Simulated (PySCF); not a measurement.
diselenium (Se2), triplet, geometry from GFN2-xTB.

Here is a job for PySCF.
```python
from pyscf import gto, scf, dft

mol = gto.M(
    atom='''
Se   -0.00000000   -0.00000000   -1.08303360
Se    0.00000000    0.00000000    1.08303360
''',
    basis='aug-cc-pvdz',
    spin=2,
    verbose=4,
)

mf = dft.UKS(mol)
mf.xc = 'pbe0'
mf = mf.density_fit(auxbasis='def2-universal-jkfit')
mf.kernel()
```

Question: What does this run give for the number of basis functions, <S^2>, dipole moment, total energy?

Answer: 
```
Quantity                          Result
-------------------------  -------------
number of basis functions             72
<S^2>                              2.008
dipole moment                     0.00 D
total energy               -4802.4930 Eh
```

These values belong to the state on which the SCF converged, which isn't shown to be the lowest.
